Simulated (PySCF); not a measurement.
Field gradients from PBE0/pcSseg-1 densities (PySCF, non-relativistic) at PBE0-D3(BJ)/def2-SVP geometries, isolated species, one conformer each; χzz is the principal value of largest magnitude, with Q(11B) = 0.04059 b, Q(14N) = 0.02044 b. These gradients aren't converged with respect to the basis.

Q: These 11B couplings (χzz in MHz, η) are listed in rising order: (0.106, 0.78); (0.118, 0.61); (0.149, 0.48); (3.111, 0.53). Assign them to: the four-coordinate boron of `[BH3-]/C=C/C`; the four-coordinate boron of `[BH3-]/C=C\C`; the four-coordinate boron of `[BH3-]C1CC1`; the three-coordinate boron of `C#CB(Cl)Cl`.

A: 0.106 MHz, η 0.78: the four-coordinate boron of `[BH3-]/C=C\C`; 0.118 MHz, η 0.61: the four-coordinate boron of `[BH3-]/C=C/C`; 0.149 MHz, η 0.48: the four-coordinate boron of `[BH3-]C1CC1`; 3.111 MHz, η 0.53: the three-coordinate boron of `C#CB(Cl)Cl`.

Question: Rank these 14N sites by the size of the quadrupole coupling, smallest first.
A. The nitrile nitrogen of `CC(=O)/C(CC#N)=C(\C)[O-]`
B. The nitrogen bonded to C of `C[Si](C)(C#N)C#N`
C. N5 (pyridine-type nitrogen) in `[CH3:1][C:2](=[O:3])[c:4]1[n:5][o:6][c:7]([CH3:8])[n:9]1`

Answer: A (4.003 MHz), B (5.521 MHz), C (5.992 MHz).

All sites together:

```
nucleus                                                                                     site  Vzz (au)     η  χzz (MHz)
    11B                                                the four-coordinate boron of [BH3-]/C=C/C     0.012  0.61      0.118
    11B                                                the four-coordinate boron of [BH3-]/C=C\C     0.011  0.78      0.106
    11B                                                 the four-coordinate boron of [BH3-]C1CC1     0.016  0.48      0.149
    11B                                                 the three-coordinate boron of C#CB(Cl)Cl     0.326  0.53      3.111
    14N                                         the nitrile nitrogen of CC(=O)/C(CC#N)=C(\C)[O-]    -0.833  0.02     -4.003
    14N  N5 (pyridine-type nitrogen) in [CH3:1][C:2](=[O:3])[c:4]1[n:5][o:6][c:7]([CH3:8])[n:9]1    -1.248  0.87     -5.992
    14N                                             the nitrogen bonded to C of C[Si](C)(C#N)C#N    -1.150  0.03     -5.521
```

Time and hardware: 7 timed runs behind this (PBE0/pcSseg-1 NMR shielding; inputs of 6 to 18 atoms) needed 4.9 to 44 s of wall time each (median 6.2 s), on one thread of Arm Neoverse V1 (where recorded). Some hosts were shared, so the times are rough.
